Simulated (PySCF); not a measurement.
PySCF input file for Mg(F)(NH2) (FH₂MgN), SMILES [NH2][Mg][F], PBE/def2-TZVPD. Geometry optimised at TPSSh-D3(BJ)/def2-TZVP. Other conformers were not sampled.

```python
import numpy as np
from pyscf import gto, scf, dft, lo
from pyscf.data import radii
from pyscf.prop.polarizability import rks as pol

mol = gto.M(
    atom='''
    Mg    0.00000000   -0.00000000   -0.07625025
    F    -0.00000000    0.00000000   -1.83883436
    N    -0.00000000    0.00000000    1.80697099
    H     0.00000000   -0.81389633    2.40785764
    H     0.00000000    0.81389633    2.40785765
    ''',
    basis='def2-TZVPD',
    charge=0,
    spin=0,
    symmetry=True,
    max_memory=1600,
    verbose=4,
)
mf = dft.RKS(mol, xc='pbe').density_fit(auxbasis='def2-universal-jkfit')
mf.grids.level = 3
mf.conv_tol = 1e-10
mf.max_cycle = 100
mf.kernel()
mf.analyze()

# [left out here: the lines that compute and print the populations, bond orders and multipoles]
```

It prints:

```
[...]
MO #6 (B1 #1), energy= -1.72881069448621 occ= 2
MO #7 (A1 #5), energy= -1.720316119742 occ= 2
MO #8 (A1 #6), energy= -0.973388667504125 occ= 2
MO #9 (A1 #7), energy= -0.720638883133326 occ= 2
MO #10 (B2 #2), energy= -0.400477586164179 occ= 2
MO #11 (A1 #8), energy= -0.325965382389015 occ= 2
MO #12 (A1 #9), energy= -0.301703114315827 occ= 2
MO #13 (B2 #3), energy= -0.291251639701032 occ= 2
MO #14 (B1 #2), energy= -0.290856132849954 occ= 2
MO #15 (B1 #3), energy= -0.194559217650878 occ= 2
MO #16 (A1 #10), energy= -0.0733639157393 occ= 0
MO #17 (B2 #4), energy= -0.0170190058015216 occ= 0
MO #18 (B1 #4), energy= -0.00489563163037898 occ= 0
MO #19 (A1 #11), energy= 0.00217547563799059 occ= 0
MO #20 (B2 #5), energy= 0.0487961615951014 occ= 0
MO #21 (A1 #12), energy= 0.0598586230452772 occ= 0
MO #22 (B1 #5), energy= 0.0637501199079942 occ= 0
MO #23 (A1 #13), energy= 0.0753008970075796 occ= 0
MO #24 (B2 #6), energy= 0.0897854861530418 occ= 0
MO #25 (A1 #14), energy= 0.0908145917167282 occ= 0
MO #26 (A2 #1), energy= 0.0965479212842123 occ= 0
MO #27 (A1 #15), energy= 0.121261193999746 occ= 0
MO #28 (B1 #6), energy= 0.121734216525037 occ= 0
MO #29 (B2 #7), energy= 0.136182091873471 occ= 0
MO #30 (A1 #16), energy= 0.152863647535007 occ= 0
MO #31 (B1 #7), energy= 0.17190300487321 occ= 0
MO #32 (A1 #17), energy= 0.186617480201373 occ= 0
MO #33 (B2 #8), energy= 0.203125940199597 occ= 0
MO #34 (A2 #2), energy= 0.203911019714563 occ= 0
MO #35 (B1 #8), energy= 0.236018907892689 occ= 0
MO #36 (A1 #18), energy= 0.238097222146592 occ= 0
MO #37 (B2 #9), energy= 0.273308283660565 occ= 0
MO #38 (A1 #19), energy= 0.285637666648369 occ= 0
MO #39 (A1 #20), energy= 0.307274439793935 occ= 0
MO #40 (B2 #10), energy= 0.307981352666307 occ= 0
MO #41 (B1 #9), energy= 0.311560748128156 occ= 0
MO #42 (B2 #11), energy= 0.345882478401145 occ= 0
MO #43 (A1 #21), energy= 0.359903904180854 occ= 0
MO #44 (A2 #3), energy= 0.399679766264091 occ= 0
MO #45 (A1 #22), energy= 0.404616697083979 occ= 0
MO #46 (B2 #12), energy= 0.448850824735284 occ= 0
MO #47 (A1 #23), energy= 0.459133662044646 occ= 0
MO #48 (B1 #10), energy= 0.469301704968861 occ= 0
MO #49 (A1 #24), energy= 0.501291742113948 occ= 0
MO #50 (A2 #4), energy= 0.50360092671998 occ= 0
MO #51 (A1 #25), energy= 0.53854197946286 occ= 0
MO #52 (B1 #11), energy= 0.585476779041124 occ= 0
MO #53 (A1 #26), energy= 0.597655644174547 occ= 0
MO #54 (B2 #13), energy= 0.598288047996687 occ= 0
MO #55 (A1 #27), energy= 0.627541638828491 occ= 0
MO #56 (A2 #5), energy= 0.637583320174684 occ= 0
MO #57 (B1 #12), energy= 0.647180064032416 occ= 0
MO #58 (A1 #28), energy= 0.672321709346151 occ= 0
MO #59 (B2 #14), energy= 0.68091007746088 occ= 0
MO #60 (B1 #13), energy= 0.696795627034461 occ= 0
MO #61 (B2 #15), energy= 0.778801354885673 occ= 0
MO #62 (A1 #29), energy= 0.818926118606633 occ= 0
MO #63 (A1 #30), energy= 0.876411676655209 occ= 0
MO #64 (B2 #16), energy= 0.878028060993253 occ= 0
MO #65 (A1 #31), energy= 0.955593938545405 occ= 0
MO #66 (B1 #14), energy= 0.9682017292483 occ= 0
MO #67 (B2 #17), energy= 0.982066042022645 occ= 0
MO #68 (A1 #32), energy= 1.11307509446589 occ= 0
MO #69 (A2 #6), energy= 1.24765933256466 occ= 0
MO #70 (A1 #33), energy= 1.31845220049495 occ= 0
MO #71 (B1 #15), energy= 1.32124794603387 occ= 0
MO #72 (B2 #18), energy= 1.35140859011539 occ= 0
MO #73 (A1 #34), energy= 1.35794189924302 occ= 0
MO #74 (A1 #35), energy= 1.56492651164609 occ= 0
MO #75 (B2 #19), energy= 1.76844860893431 occ= 0
MO #76 (B1 #16), energy= 1.80149783477419 occ= 0
MO #77 (A1 #36), energy= 1.84237968269748 occ= 0
MO #78 (B2 #20), energy= 1.86142134161744 occ= 0
MO #79 (B1 #17), energy= 1.88852170785181 occ= 0
MO #80 (A2 #7), energy= 1.90544462903667 occ= 0
MO #81 (A1 #37), energy= 2.10076552228183 occ= 0
MO #82 (B2 #21), energy= 2.18094494948342 occ= 0
MO #83 (A2 #8), energy= 2.22636871514448 occ= 0
MO #84 (A1 #38), energy= 2.2343156778432 occ= 0
MO #85 (B1 #18), energy= 2.26954378877079 occ= 0
MO #86 (B2 #22), energy= 2.28720781325358 occ= 0
MO #87 (B1 #19), energy= 2.30270119699668 occ= 0
MO #88 (A1 #39), energy= 2.41840347030828 occ= 0
MO #89 (A1 #40), energy= 2.54761927869553 occ= 0
MO #90 (B2 #23), energy= 2.65123398327439 occ= 0
MO #91 (A1 #41), energy= 2.66072278819604 occ= 0
MO #92 (A1 #42), energy= 2.78871416317394 occ= 0
MO #93 (A1 #43), energy= 3.06982171541292 occ= 0
MO #94 (B2 #24), energy= 3.25394454811732 occ= 0
MO #95 (B1 #20), energy= 3.28130124010442 occ= 0
MO #96 (B2 #25), energy= 3.30758013218289 occ= 0
MO #97 (A1 #44), energy= 3.57637019315169 occ= 0
MO #98 (B1 #21), energy= 3.8827443238834 occ= 0
MO #99 (A1 #45), energy= 4.08481069572379 occ= 0
MO #100 (A1 #46), energy= 4.11677925770314 occ= 0
MO #101 (B1 #22), energy= 4.17355137802675 occ= 0
MO #102 (A2 #9), energy= 4.22903797916811 occ= 0
MO #103 (B2 #26), energy= 4.28119375449554 occ= 0
MO #104 (B1 #23), energy= 4.67330901057034 occ= 0
MO #105 (A2 #10), energy= 4.68524122332079 occ= 0
MO #106 (A1 #47), energy= 4.73997097366544 occ= 0
MO #107 (B2 #27), energy= 4.83495060829795 occ= 0
MO #108 (A1 #48), energy= 4.92592578481413 occ= 0
MO #109 (A1 #49), energy= 5.00305533716433 occ= 0
MO #110 (B2 #28), energy= 5.3089997292115 occ= 0
MO #111 (A1 #50), energy= 5.64350812841293 occ= 0
MO #112 (A2 #11), energy= 6.30186182045162 occ= 0
MO #113 (A1 #51), energy= 6.30527061419803 occ= 0
MO #114 (B1 #24), energy= 6.37721062405649 occ= 0
MO #115 (B2 #29), energy= 6.38879744547184 occ= 0
MO #116 (A1 #52), energy= 6.63955704720171 occ= 0
MO #117 (A2 #12), energy= 6.79425631082743 occ= 0
MO #118 (A1 #53), energy= 6.79453297292854 occ= 0
MO #119 (B2 #30), energy= 6.80385541988458 occ= 0
MO #120 (B1 #25), energy= 6.8038554898282 occ= 0
MO #121 (B1 #26), energy= 6.84533781364051 occ= 0
MO #122 (B2 #31), energy= 6.84902382158137 occ= 0
MO #123 (A1 #54), energy= 6.91631929730902 occ= 0
MO #124 (A2 #13), energy= 8.36067383040585 occ= 0
MO #125 (A1 #55), energy= 8.36265277556221 occ= 0
MO #126 (B1 #27), energy= 8.3974367273491 occ= 0
MO #127 (B2 #32), energy= 8.40521292365489 occ= 0
MO #128 (A1 #56), energy= 8.64624317337953 occ= 0
MO #129 (A1 #57), energy= 31.6002509856741 occ= 0
MO #130 (A1 #58), energy= 56.6696814387795 occ= 0
 ** Mulliken pop on meta-lowdin orthogonal AOs  **
 ** Mulliken pop  **
pop of  0 Mg 1s           1.99998
pop of  0 Mg 2s           1.99956
pop of  0 Mg 3s           0.34384
pop of  0 Mg 4s           0.00464
pop of  0 Mg 5s           0.00016
pop of  0 Mg 2px          1.99970
pop of  0 Mg 2py          1.99966
pop of  0 Mg 2pz          1.99987
pop of  0 Mg 3px          0.04648
pop of  0 Mg 3py          0.00802
pop of  0 Mg 3pz          0.01110
pop of  0 Mg 4px          0.00076
pop of  0 Mg 4py          0.00075
pop of  0 Mg 4pz          0.00524
pop of  0 Mg 5px          0.00088
pop of  0 Mg 5py          0.00097
pop of  0 Mg 5pz          0.00186
pop of  0 Mg 6px          0.00034
pop of  0 Mg 6py          0.00016
pop of  0 Mg 6pz          0.00134
pop of  0 Mg 3dxy         0.00000
pop of  0 Mg 3dyz         0.00071
pop of  0 Mg 3dz^2        0.00089
pop of  0 Mg 3dxz         0.00132
pop of  0 Mg 3dx2-y2      0.00000
pop of  0 Mg 4dxy         0.00000
pop of  0 Mg 4dyz         0.00504
pop of  0 Mg 4dz^2        0.00200
pop of  0 Mg 4dxz         0.01876
pop of  0 Mg 4dx2-y2      0.00000
pop of  0 Mg 5dxy         0.00000
pop of  0 Mg 5dyz         0.00048
pop of  0 Mg 5dz^2        0.00057
pop of  0 Mg 5dxz         0.00053
pop of  0 Mg 5dx2-y2      0.00000
pop of  1 F 1s            1.99995
pop of  1 F 2s            1.95438
pop of  1 F 3s            0.00405
pop of  1 F 4s            0.00098
pop of  1 F 5s            0.00061
pop of  1 F 6s            0.00042
pop of  1 F 2px           1.96825
pop of  1 F 2py           1.96700
pop of  1 F 2pz           1.91036
pop of  1 F 3px           0.01322
pop of  1 F 3py           0.01168
pop of  1 F 3pz           0.00482
pop of  1 F 4px           0.00157
pop of  1 F 4py           0.00021
pop of  1 F 4pz           0.00091
pop of  1 F 5px           0.00143
pop of  1 F 5py           0.00038
pop of  1 F 5pz           0.00177
pop of  1 F 3dxy          0.00000
pop of  1 F 3dyz          0.00181
pop of  1 F 3dz^2         0.00224
pop of  1 F 3dxz          0.00185
pop of  1 F 3dx2-y2       0.00000
pop of  1 F 4dxy          0.00000
pop of  1 F 4dyz          0.00164
pop of  1 F 4dz^2         0.00098
pop of  1 F 4dxz          0.00205
pop of  1 F 4dx2-y2       0.00000
pop of  1 F 5dxy          0.00000
pop of  1 F 5dyz          0.00120
pop of  1 F 5dz^2         0.00030
pop of  1 F 5dxz          0.00229
pop of  1 F 5dx2-y2       0.00000
pop of  1 F 4f-3          0.00000
pop of  1 F 4f-2          0.00000
pop of  1 F 4f-1          0.00002
pop of  1 F 4f+0          0.00002
pop of  1 F 4f+1          0.00002
pop of  1 F 4f+2          0.00000
pop of  1 F 4f+3          0.00000
pop of  2 N 1s            1.99989
pop of  2 N 2s            1.44903
pop of  2 N 3s            0.00490
pop of  2 N 4s            0.00107
pop of  2 N 5s            0.00141
pop of  2 N 6s            0.00058
pop of  2 N 2px           1.84989
pop of  2 N 2py           1.22942
pop of  2 N 2pz           1.48620
pop of  2 N 3px           0.04042
pop of  2 N 3py           0.00049
pop of  2 N 3pz           0.00808
pop of  2 N 4px           0.00434
pop of  2 N 4py           0.00007
pop of  2 N 4pz           0.00028
pop of  2 N 3dxy          0.00000
pop of  2 N 3dyz          0.00054
pop of  2 N 3dz^2         0.00064
pop of  2 N 3dxz          0.00024
pop of  2 N 3dx2-y2       0.00178
pop of  2 N 4dxy          0.00000
pop of  2 N 4dyz          0.00119
pop of  2 N 4dz^2         0.00023
pop of  2 N 4dxz          0.00158
pop of  2 N 4dx2-y2       0.00001
pop of  2 N 5dxy          0.00000
pop of  2 N 5dyz          0.00159
pop of  2 N 5dz^2         0.00060
pop of  2 N 5dxz          0.00255
pop of  2 N 5dx2-y2       0.00022
pop of  2 N 4f-3          0.00023
pop of  2 N 4f-2          0.00000
pop of  2 N 4f-1          0.00005
pop of  2 N 4f+0          0.00024
pop of  2 N 4f+1          0.00022
pop of  2 N 4f+2          0.00074
pop of  2 N 4f+3          0.00025
pop of  3 H 1s            0.76812
pop of  3 H 2s            0.00424
pop of  3 H 3s            0.00334
pop of  3 H 2px           0.01043
pop of  3 H 2py           0.00027
pop of  3 H 2pz           0.00173
pop of  3 H 3px           0.01011
pop of  3 H 3py           0.00027
pop of  3 H 3pz           0.00099
pop of  4 H 1s            0.76812
pop of  4 H 2s            0.00424
pop of  4 H 3s            0.00334
pop of  4 H 2px           0.01043
pop of  4 H 2py           0.00027
pop of  4 H 2pz           0.00173
pop of  4 H 3px           0.01011
pop of  4 H 3py           0.00027
pop of  4 H 3pz           0.00099
 [note: PySCF takes these on meta-Lowdin orbitals]
 ** Mulliken atomic charges  **
charge of    0Mg =      1.54439
charge of    1F =     -0.85643
charge of    2N =     -1.08896
charge of    3H =      0.20050
charge of    4H =      0.20050
Dipole moment(X, Y, Z, Debye):  0.00000,  0.00000,  2.08074
Mulliken charges [ 0.8173 -0.6349 -0.4035  0.1105  0.1105] spin [0. 0. 0. 0. 0.]
lowdin charges [ 0.9229 -0.5448 -0.2375 -0.0703 -0.0703] spin [0. 0. 0. 0. 0.]
meta_lowdin charges [ 1.5444 -0.8564 -1.089   0.2005  0.2005] spin [0. 0. 0. 0. 0.]
IAO charges [ 1.6598 -0.883  -1.2812  0.2522  0.2522] spin [0. 0. 0. 0. 0.]
bond order Mg1-F2: Mayer 0.617, Wiberg (Lowdin) 1.177
bond order Mg1-N3: Mayer 1.029, Wiberg (Lowdin) 1.041
bond order Mg1-H4: Mayer 0.037, Wiberg (Lowdin) 0.129
bond order N3-H4: Mayer 1.124, Wiberg (Lowdin) 1.288
bond order Mg1-H5: Mayer 0.037, Wiberg (Lowdin) 0.129
bond order N3-H5: Mayer 1.124, Wiberg (Lowdin) 1.288
bond order H4-H5: Mayer 0.014, Wiberg (Lowdin) 0.168
dipole / D [0.     0.     2.0807] traceless quadrupole (Buckingham) / D A [[  2.296    0.       0.    ]
 [  0.       8.7625   0.    ]
 [  0.       0.     -11.0585]]
ESP charges [ 1.3562 -0.6671 -1.6582  0.4845  0.4845]
Isotropic polarizability 35.0185541212
Polarizability anisotropy 9.15897251753
```

The calculation finished and met its thresholds.
